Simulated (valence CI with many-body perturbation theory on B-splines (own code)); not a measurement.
**Lv110+: magnetic and hyperfine properties of the levels**

Computed by relativistic CI+MBPT: four valence electrons over a frozen Dirac-Fock core [He], radial functions for each j: 11 s, 11 p, 10 d, 8 f, 5 g, 2 h, with the one-electron correlation potential Σ1, the two-electron term Σ2, the three-electron term Σ3, Breit, model QED; selected CI, second order for the rest, scaled by the run's own slope (own B-spline code, finite nucleus).

No measured spectrum was set against this ion. As an estimate, large intervals hold to a few tenths of a per cent, small ones and those within an open d or f shell to about a per cent. Among the levels kept, up to 1700 cm⁻¹ of a level comes from second order outside the variational space, and about a tenth of that is noise between levels of different J, which matters for small intervals. The start configuration was taken from a lighter ion of the sequence.

A/g_I is the dipole constant over the nuclear g factor μ/I (μ in nuclear magnetons, uniformly magnetised nucleus), B/Q the quadrupole constant per barn. Both hold the static response of the core; the bare values leave it out. Large factors of s and p1/2 electrons are usually good to 5 to 10 %; those of open d and f shells near neutrality can be off by tens of per cent, and small factors of p3/2, d and f electrons come from cancelling terms and can be off by a factor of two or in sign, in half-filled shells by more. B is blank for J = 1/2, where it vanishes, and for nearly pure S terms. Energies count from the lowest level. Levels with J = 0 are left out.

Levels are named by their leading jj configuration (3d3/2^4 stands for four electrons in 3d with j = 3/2), which in mixed levels can hold well under half, so a name can repeat and another be missing. Letters in brackets count levels of one name in rising energy.

| Level | E (× 10³ cm⁻¹) | g | A/g_I (MHz) | A/g_I bare | B/Q (MHz/b) | B/Q bare |
| --- | --- | --- | --- | --- | --- | --- |
| (2s^2 2p1/2 2p3/2) J=1 | 111000 | 1.423 | -3.38e+07 | -3.37e+07 | 4280000 | 4280000 |
| (2s^2 2p1/2 2p3/2) J=2 | 111050 | 1.058 | 4.14e+07 | 4.14e+07 | 8410000 | 8420000 |
| (2s 2p1/2^2 2p3/2) J=2 | 114940 | 1.398 | 8.88e+07 | 8.81e+07 | 8450000 | 8460000 |
| (2s 2p1/2^2 2p3/2) J=1 | 116370 | 1.084 | -8.14e+07 | -8.04e+07 | 4470000 | 4470000 |
| (2s^2 2p3/2^2) J=2 | 223400 | 1.239 | 3840000 | 3900000 | 154000 | 154000 |
| (2s 2p1/2 2p3/2^2) J=2 [a] | 225930 | 1.495 | 5.43e+07 | 5.37e+07 | 497000 | 498000 |
| (2s 2p1/2 2p3/2^2) J=3 | 226170 | 1.220 | 8.60e+07 | 8.55e+07 | -19100 | -19200 |
| (2s 2p1/2 2p3/2^2) J=2 [b] | 227850 | 0.975 | -5710000 | -5200000 | -342000 | -342000 |
| (2s 2p1/2 2p3/2^2) J=1 [a] | 227900 | 1.222 | 6.44e+07 | 6.41e+07 | -5630000 | -5630000 |
| (2s 2p1/2 2p3/2^2) J=1 [b] | 227910 | 1.228 | 6.64e+07 | 6.61e+07 | 5220000 | 5220000 |
| (2p1/2^2 2p3/2^2) J=2 | 232100 | 1.242 | 3620000 | 3810000 | 150000 | 151000 |
| (2s^2 2p1/2 3s) J=1 | 274860 | 1.224 | 1.27e+08 | 1.27e+08 | -38800 | -38800 |
| (2s^2 2p1/2 3p1/2) J=1 | 275820 | 0.556 | 1.01e+08 | 1.01e+08 | -9360 | -9370 |
| (2s 2p1/2^2 3s) J=1 | 278580 | 1.901 | 2.22e+08 | 2.20e+08 | 6520 | 6530 |
| (2s 2p1/2^2 3p1/2) J=1 | 279750 | 1.233 | 1.96e+08 | 1.95e+08 | -8550 | -8550 |
| (2s^2 2p1/2 3p3/2) J=2 | 309040 | 1.097 | 3.97e+07 | 3.96e+07 | 2900000 | 2910000 |
| (2s^2 2p1/2 3p3/2) J=1 | 309080 | 1.488 | -3.71e+07 | -3.71e+07 | 1470000 | 1470000 |
| (2s^2 2p1/2 3d3/2) J=2 | 309960 | 0.695 | 3.93e+07 | 3.92e+07 | 565000 | 567000 |
| (2s^2 2p1/2 3d3/2) J=1 | 310160 | 0.821 | -3.80e+07 | -3.80e+07 | 287000 | 288000 |
| (2s 2p1/2^2 3p3/2) J=2 | 312780 | 1.435 | 8.72e+07 | 8.64e+07 | 2900000 | 2900000 |
| (2s 2p1/2^2 3p3/2) J=1 | 312940 | 1.148 | -8.47e+07 | -8.38e+07 | 1480000 | 1480000 |
| (2s 2p1/2^2 3d3/2) J=2 | 313720 | 1.037 | 8.69e+07 | 8.61e+07 | 544000 | 546000 |
| (2s 2p1/2^2 3d3/2) J=1 | 313730 | 0.481 | -8.56e+07 | -8.48e+07 | 275000 | 276000 |
| (2s^2 2p1/2 3d5/2) J=3 | 316390 | 1.053 | 2.60e+07 | 2.60e+07 | 489000 | 491000 |
| (2s^2 2p1/2 3d5/2) J=2 | 316390 | 1.272 | -2.55e+07 | -2.54e+07 | 411000 | 412000 |
| (2s 2p1/2^2 3d5/2) J=3 | 320010 | 1.279 | 5.78e+07 | 5.73e+07 | 485000 | 487000 |
| (2s 2p1/2^2 3d5/2) J=2 | 320210 | 1.043 | -5.73e+07 | -5.68e+07 | 387000 | 389000 |
| (2s 2p3/2^3) J=2 | 339540 | 1.387 | 8.99e+07 | 8.91e+07 | -8680000 | -8690000 |
| (2s 2p3/2^3) J=1 | 340980 | 1.090 | -8.24e+07 | -8.14e+07 | -4110000 | -4110000 |
| (2p1/2 2p3/2^3) J=1 | 344060 | 1.423 | -3.44e+07 | -3.40e+07 | -4290000 | -4300000 |
| (2p1/2 2p3/2^3) J=2 | 344110 | 1.056 | 4.17e+07 | 4.17e+07 | -8730000 | -8740000 |

Timing: the calculation behind this took 72 s of wall time on one thread of Intel Xeon 6975P-C (Granite Rapids). The host was shared with other jobs, which can slow a run.
